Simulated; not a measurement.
# Two structures, one formula

The two ends of one reaction step of C2H10OSi, closed shell (PBE0-D4/def2-TZVP).

A:

Si1  (-1.611, 0.261, 0.136)
O2  (-0.821, 1.625, 0.635)
H3  (-1.497, 0.269, -1.343)
H4  (-3.051, 0.333, 0.519)
C5  (-0.871, -1.295, 0.844)
H6  (1.553, 1.060, -0.519)
C7  (2.187, 0.358, -1.059)
H8  (-0.927, 1.890, 1.549)
H9  (-1.396, -2.173, 0.457)
H10  (0.184, -1.382, 0.574)
H11  (-0.948, -1.314, 1.934)
H12  (1.577, -0.225, -1.750)
H13  (2.678, -0.312, -0.353)
H14  (2.943, 0.905, -1.622)
(Å)

B:

```
14
angstrom
Si -0.6273 -0.2693 -0.7967
O 0.2795 1.6402 1.9391
H -1.3785 -0.8084 -1.9668
H -1.3383 0.9892 -0.3965
C -0.6798 -1.4791 0.6246
H 0.6572 2.5197 2.0070
C 1.1236 0.1540 -1.2932
H -0.4337 1.7209 1.2980
H -1.7085 -1.7137 0.9073
H -0.1824 -2.4143 0.3548
H -0.1711 -1.0569 1.4946
H 1.6610 -0.7400 -1.6197
H 1.6561 0.5816 -0.4403
H 1.1422 0.8765 -2.1122
```

Computed with an electronic-structure code (basis: def2-TZVPP); correlated methods freeze the cores. B3LYP uses VWN-RPA correlation.

(1) Which structure is lower at CCSD(T), and by how much? (An estimate is asked for; the value comes from the calculation.)

The T1 diagnostic stays at or below 0.010.

Results:

(1) Computed: A, by 90.5 kJ/mol (electronic energy, against the other). By their contacts, A is a complex of CH₆OSi ([CH3][SiH2][OH]) + CH₄ and B is a complex of C₂H₈Si (C[SiH2]C) + H₂O.

All methods give the same order:

| method | E(B) − E(A) (kJ/mol) |
| --- | --- |
| SPW92 | 76.7 |
| PBE-D4 | 80.2 |
| BLYP-D4 | 91.5 |
| r2SCAN-D4 | 90.8 |
| B97M-V | 93.1 |
| PBE0-D4 | 83.2 |
| B3LYP-D4 | 93.5 |
| r2SCAN0-D4 | 91.0 |
| BHLYP-D4 | 98.4 |
| CAM-B3LYP-D4 | 96.1 |
| wB97X-V | 90.5 |
| wB97M-V | 89.3 |
| B2PLYP | 96.1 |
| PBE-QIDH | 88.6 |
| RPA on PBE | 91.5 |
| HF | 110.6 |
| MP2 | 91.8 |
| CCSD | 92.9 |
| CCSD(T) | 90.5 |

Labels in which every atom is bracketed show which atoms are joined, not bond orders.

For scale, one of the runs: CCSD(T)/def2-TZVPP, 275 basis functions, launched by `dft run in.yaml --threads 8 --pin off --events-out ev --progress --plain --max-ram 19148MiB`. The run took 100 s on 8 CPU threads of an Arm Neoverse V1 (shared host), with 7.5 GiB of host memory at its peak.
